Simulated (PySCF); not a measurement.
**ECD: `[S-][C@@H]1[C@@H](CC#N)SC1`, [C5H6NS2]-, charge -1**

Geometry (Å), atoms numbered from 1 in this order:
```xyz
14

N     3.6062   -0.8522   -0.1950
C     2.6419   -0.3193    0.1221
C     1.4323    0.3464    0.5069
C     0.2374   -0.1096   -0.3199
S    -0.4849   -1.7559    0.0996
C    -1.9430   -0.6687   -0.1279
C    -1.0937    0.6043   -0.0234
S    -1.4933    1.9226   -1.1328
H     1.2397    0.1584    1.5684
H     1.5501    1.4247    0.3503
H     0.4711   -0.0917   -1.3875
H    -2.3562   -0.8111   -1.1258
H    -2.7157   -0.8111    0.6265
H    -1.0924    0.9628    1.0164
```

Total charge -1.

Method: TDDFT wB97X-D/aug-cc-pVDZ circular dichroism and optical rotation, one conformer, gas phase in PySCF. Geometry: GFN2-xTB.

The molecule is flexible and this is one conformer; a measurement averages over conformers. For a gas-phase anion, states above the detachment energy (about 2.8 eV, taken as minus the energy of the highest occupied orbital) lie in the continuum and depend on the basis.

Assign R or S to each stereocentre.

C4 R, C7 S.

List the lowest 16 singlet excitations with oscillator and rotatory strengths.

Rotatory strengths R in 10⁻⁴⁰ esu² cm², velocity form and length form (origin at the centre of mass); f in length form.
```csv
state,E (eV),λ (nm),f,R (velocity),R (length),main
1,3.44,360,0.031,-8.4,-9.5,"HOMO→LUMO 0.59, HOMO→LUMO+4 0.15"
2,3.59,345,0.061,+0.1,+1.4,"HOMO−1→LUMO 0.60, HOMO−1→LUMO+3 0.13"
3,3.80,326,0.006,-14.4,-14.6,HOMO→LUMO+1 0.67
4,3.86,321,0.034,+10.8,+11.4,"HOMO→LUMO+2 0.57, HOMO→LUMO+1 0.08"
5,3.98,311,0.026,-5.6,-5.4,"HOMO−1→LUMO+2 0.44, HOMO−1→LUMO+1 0.19"
6,4.03,307,0.009,+0.7,+0.7,"HOMO−1→LUMO+1 0.54, HOMO−1→LUMO+2 0.22"
7,4.22,294,0.003,+16.6,+15.6,"HOMO→LUMO+3 0.29, HOMO→LUMO+6 0.14"
8,4.24,293,0.021,+11.2,+11.1,"HOMO→LUMO+3 0.19, HOMO→LUMO 0.18"
9,4.35,285,0.002,+0.8,+0.8,"HOMO−1→LUMO+3 0.40, HOMO−1→LUMO+9 0.21"
10,4.39,283,0.068,+26.0,+25.8,"HOMO−1→LUMO+4 0.29, HOMO−1→LUMO+5 0.16"
11,4.52,274,0.006,-10.5,-10.6,"HOMO→LUMO+5 0.60, HOMO→LUMO+4 0.12"
12,4.59,270,0.004,-9.7,-7.3,"HOMO→LUMO+4 0.29, HOMO→LUMO+8 0.21"
13,4.66,266,0.020,+4.9,+4.2,"HOMO−1→LUMO+5 0.63, HOMO−1→LUMO+4 0.08"
14,4.67,266,0.009,+11.9,+11.3,"HOMO→LUMO+9 0.36, HOMO→LUMO+3 0.12"
15,4.72,263,0.001,-6.6,-6.7,"HOMO−2→LUMO+8 0.28, HOMO−2→LUMO+6 0.18"
16,4.75,261,0.043,-16.0,-16.7,"HOMO−1→LUMO+4 0.26, HOMO−1→LUMO+6 0.24"
```

Among the states computed, the strongest CD band (largest |R|) is state 10. The largest dissymmetry factor in size, g = 4R/(D+G), with D and G the electric and magnetic dipole strengths, is +0.037 for state 7 (velocity form, f = 0.003), among bands with |R| over 0.5. The mirror image has the same energies and oscillator strengths and all R with the opposite sign.

The PySCF run behind this (14 atoms in its input) took 2.4 min (wall time) on one thread of Arm Neoverse V1, with a peak memory of 1.1 GiB. The host was shared, so the time is rough.
